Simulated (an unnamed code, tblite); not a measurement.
Forces on Cu(IH)(SeMe) (C4H7CuN2Se) at its PBE0-D4/def2-SVP geometry. The state is a singlet with charge 0.

The xTB rows come from tblite.

GFN1-xTB (tblite), largest force 1.87 eV/Å:

```xyz
15
positions Å, forces eV/Å
Cu   -0.836   -0.771    0.599   -0.482   -1.350    1.206
C    -0.378    0.608   -0.638    0.360    1.210   -1.092
N    -0.271    1.938   -0.419    0.005    0.103    0.043
C     0.092    2.638   -1.548   -0.016   -0.127    0.007
C     0.223    1.712   -2.533   -0.031   -0.018    0.123
N    -0.068    0.499   -1.949    0.021   -0.035   -0.105
H    -0.447    2.349    0.489    0.055    0.008   -0.201
H     0.226    3.716   -1.564   -0.058   -0.351    0.067
H     0.493    1.820   -3.580   -0.093   -0.098    0.335
H    -0.060   -0.394   -2.426    0.027    0.207    0.010
Se   -1.421   -2.406    2.060    0.164    0.454   -0.409
C     0.360   -2.852    2.766    0.451   -0.110    0.180
H     1.028   -3.217    1.974   -0.212    0.125    0.321
H     0.234   -3.652    3.509   -0.057    0.324   -0.318
H     0.825   -1.989    3.262   -0.133   -0.342   -0.168
```

GFN2-xTB (tblite), largest force 0.81 eV/Å:

```
Cu -0.016 0.113 -0.110
C 0.227 0.583 -0.518
N -0.028 0.294 0.279
C -0.024 -0.067 0.036
C -0.027 -0.044 0.062
N 0.049 -0.259 -0.309
H 0.041 0.031 -0.170
H -0.084 -0.578 0.056
H -0.150 -0.107 0.557
H 0.020 0.176 -0.016
Se 0.220 -0.112 0.141
C 0.441 -0.288 0.344
H -0.332 0.154 0.099
H -0.055 0.245 -0.242
H -0.283 -0.139 -0.210
```

PBE0-D4/def2-TZVP (unnamed code), largest force 0.43 eV/Å:

```
Cu -0.043 0.013 -0.019
C 0.046 0.096 -0.084
N -0.021 -0.006 0.083
C 0.056 -0.031 -0.252
C 0.016 0.255 0.052
N -0.010 -0.085 -0.001
H 0.051 -0.136 -0.273
H -0.044 -0.360 0.001
H -0.091 -0.032 0.349
H -0.006 0.267 0.156
Se 0.077 0.052 -0.037
C 0.365 -0.134 0.185
H -0.225 0.112 0.200
H -0.001 0.215 -0.205
H -0.170 -0.226 -0.155
```

Wall times with 15 atoms in the input: PBE0-D4/def2-TZVP single point in the unnamed code, 23 s on 4 threads, on Arm Neoverse V1. The hosts were shared with other jobs. The unnamed code was a development build.
